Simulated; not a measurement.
Several starts with the same atoms were relaxed. [H2Sb]+. Multiplicity 1 throughout.

Atoms are numbered as in this geometry, which each start damages in one way:

```xyz
3

Sb     0.0161     0.8056     0.0337
H     -1.2175    -0.3796    -0.0043
H      1.2014    -0.4260    -0.0293
```
Charge +1, spin multiplicity 1.

Calculation: frozen-core CCSD(T)/def2-TZVP with def2 ECPs, restricted.

|  | start | first stationary point | final structure | point group | ΔE (kcal/mol) |
|---|---|---|---|---|---|
| A | bond Sb1-H2 stretched by 0.9 A | minimum | same bonds | C2v | 0.0 |
| B | bond Sb1-H3 stretched by 0.5 A | minimum | same bonds | C2v | 0.0 |
| C | all coordinates scaled by 0.88 | minimum | same bonds | C2v | 0.0 |
| D | all coordinates scaled by 1.25 | minimum | same bonds | C2v | 0.0 |

ΔE is the electronic energy of the final structure above the lowest one found. Bonds are judged by distance (1.2 times the sum of covalent radii, 1.32 for bridging hydrogen, 1.5 where pieces are held stiffly; atoms across a flat four-ring of two O, N, S or halogen bridges, and doubly bridged s-block atoms, are not joined). A few starts can't show that the lowest structure is among them.
The log notes that the restricted HF determinant, a minimum among restricted ones, is lowered by spin polarisation, as is common in HF with low-lying triplets, stretched bonds or diradicals. Frozen orbitals beyond the core potentials: 4.
